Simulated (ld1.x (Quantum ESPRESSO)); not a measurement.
Transferability test, PAW potential for zirconium (Zr)

* Element: zirconium (Zr)
* Generator: ld1.x (Quantum ESPRESSO) 7.5
* Type: PAW
* Functional: PBE
* Relativity: fully relativistic
* Frozen core: [Ar] 3d10
* Valence charge: 12
* Reference configuration: 4s2 4p6 4d2 5s2 5p0
* Partial waves: 4s (bound): rcut 1.90, rcutus 2.10 bohr; 5s (bound): rcut 1.90, rcutus 2.10 bohr; 4p (bound): rcut 1.80, rcutus 2.25 bohr; 5p (bound, empty): rcut 1.80, rcutus 2.25 bohr; 4d (bound): rcut 1.80, rcutus 2.30 bohr; 4d channel at 0.25 Ry: rcut 1.80, rcutus 2.30 bohr
* Local potential: all-electron potential smoothed inside 1.90 bohr (lloc = -1)
* Core correction: Bessel-smoothed model core, default radius (core density twice the valence density)
* Augmentation charge: PSQ, inside the norm-conserving radii

Open shells are filled in proportion to 2j + 1 (rel_dist='average').

Energies are relative to the spin-unpolarised reference configuration 4s2 4p6 4d2 5s2 5p0; without spin polarisation the order of configurations can differ from experiment. Not all tests gave a result: test run stopped at test 4 of 7 (negative rho).

| valence configuration | charge | ΔE all-electron (eV) | error AE − PS (meV) |
| --- | --- | --- | --- |
| 4s2 4p6 4d2 5s1 5p0 | +1 | 7.137 | +1.0 |
| 4s2 4p6 4d2 5s0 5p0 | +2 | 20.077 | +3.2 |
| 4s2 4p6 4d1 5s0 5p0 | +3 | 42.701 | +24 |

Levels in the configuration 4s2 4p6 4d2 5s1 5p0:

```tsv
level	all-electron (eV)	pseudo (eV)
4s j=1/2	-61.154	-61.171
4p j=1/2	-40.336	-40.353
4p j=3/2	-38.563	-38.579
4d j=3/2	-10.067	-10.074
4d j=5/2	-9.925	-9.933
5s j=1/2	-9.943	-9.941
```

The ghost test of this file was not conclusive.

The run behind this took 2.7 s (wall time) on one thread (processor not recorded).
